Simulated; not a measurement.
Consider the ligand exchange at the Si–C bond: `C[SiH](C)CCl` + `BN[SiH2]C` → `BN([SiH2]C)[SiH](C)C` + `CCl`.

Isolated molecules relaxed with PBE0-D4/def2-TZVP; ΔE leaves out vibrations. CBS: MP2 limit from def2 TZ/QZ plus the TZ coupled-cluster correction, frozen cores. This one scheme is used for every species. DFT in def2-TZVPP. Each species was taken in one conformer, which may not be the lowest.

`C[SiH](C)CCl`:

Cartesian coordinates in Å:
```
C -1.750 -0.053 0.351
Si -0.055 0.496 -0.203
C 1.140 0.623 1.226
C 0.618 -0.720 -1.485
Cl 0.783 -2.353 -0.769
H -2.447 -0.095 -0.489
H -2.159 0.638 1.093
H -1.701 -1.047 0.802
H -0.150 1.811 -0.905
H 1.271 -0.352 1.701
H 2.120 0.973 0.893
H 0.771 1.322 1.980
H -0.045 -0.814 -2.347
H 1.604 -0.428 -1.848
```

`BN[SiH2]C`:

```xyz
12

B    -1.757    1.289    0.330
N    -0.452    1.088   -0.129
Si    0.225   -0.404   -0.744
C     1.413   -1.174    0.467
H    -2.083    2.365    0.744
H    -2.529    0.373    0.303
H     0.168    1.885   -0.091
H     0.947   -0.102   -2.012
H    -0.917   -1.309   -1.021
H     1.839   -2.093    0.055
H     2.239   -0.496    0.695
H     0.907   -1.421    1.403
```

`BN([SiH2]C)[SiH](C)C`:

```xyz
21

B    -1.996   -1.093    0.403
N    -0.725   -0.498    0.314
Si   -0.429    0.893    1.345
C    -1.282    2.415    0.694
Si    0.503   -1.087   -0.802
C     1.916   -1.856    0.143
C     1.111    0.326   -1.862
H    -2.801   -0.652    1.181
H    -2.283   -2.030   -0.289
H    -0.883    0.588    2.725
H     1.044    1.118    1.375
H    -2.363    2.257    0.650
H    -1.089    3.275    1.341
H    -0.931    2.657   -0.312
H    -0.153   -2.112   -1.655
H     2.399   -1.125    0.797
H     1.564   -2.685    0.761
H     2.672   -2.244   -0.544
H     0.289    0.776   -2.423
H     1.854   -0.030   -2.581
H     1.583    1.106   -1.259
```

`CCl`:

Cartesian coordinates in Å:
```
C 0.037 0.098 -0.102
Cl -0.409 -1.093 1.134
H 0.696 -0.379 -0.823
H 0.546 0.928 0.382
H -0.870 0.446 -0.592
```

```json
{"level": "PBE-D4", "ΔE (kJ/mol)": "-48.5"}
{"level": "ωB97M-V", "ΔE (kJ/mol)": "-54.2"}
{"level": "r2SCAN", "ΔE (kJ/mol)": "-50.1"}
{"level": "CCSD/CBS(def2)", "ΔE (kJ/mol)": "-55.9"}
```

(1) What does CCSD(T)/CBS give? (Best estimate.)

Largest T1 diagnostic among the species: 0.012.

Results:

(1) Computed: -56.7 kJ/mol. The listed levels differ from it by 8.2, 2.5, 6.6, 0.8 kJ/mol.

The D4 term adds −11.3 kJ/mol with B3LYP and −6.9 kJ/mol with PBE0; it sums over pairs of atoms, weighted by their polarisabilities, and B3LYP, whose exchange is more repulsive, gets the larger term. From PBE to PBE0 (25 % exact exchange), in def2-TZVPP and without D4, ΔE moves by −4.3 kJ/mol.

B3LYP here is the variant with VWN-RPA as its local correlation; programs differ in this.

CCSD(T)/CBS has its own doubt, a few kJ/mol and more with outer-core shells, so smaller differences from it don't rank the levels.

Wall times of runs on species here (5 to 21 atoms): PBE-D4/def2-TZVPP single point (4 runs), 1.4 to 9.5 s each on 2 to 4 threads, plus one NVIDIA H100 GPU for one of the runs; PBE0-D4/def2-TZVPP single point (4 runs), 1.3 to 9 s each on 2 to 4 threads, plus one NVIDIA H100 GPU for one of the runs; B97M-V/def2-TZVPP single point (3 runs), 4.9 to 14 s each on 2 to 4 threads, plus one NVIDIA H100 GPU for one of the runs; CCSD(T)/def2-TZVPP single point (4 runs), 3 s to 6 min each on 2 to 4 threads, plus one NVIDIA H100 GPU for 2 of the runs; PBE0-D4/def2-TZVP relaxation (4 runs), 6.5 to 52 s each on 2 to 4 threads, plus one NVIDIA H100 GPU for one of the runs; PBE0-D4/def2-TZVP vibrational analysis (2 runs), 16 s to 3.8 min each on 2 threads. They ran on AMD EPYC 7R13 or Intel Xeon at 2.6 GHz (where recorded). Some hosts and some GPUs were shared, and the program was a development build.
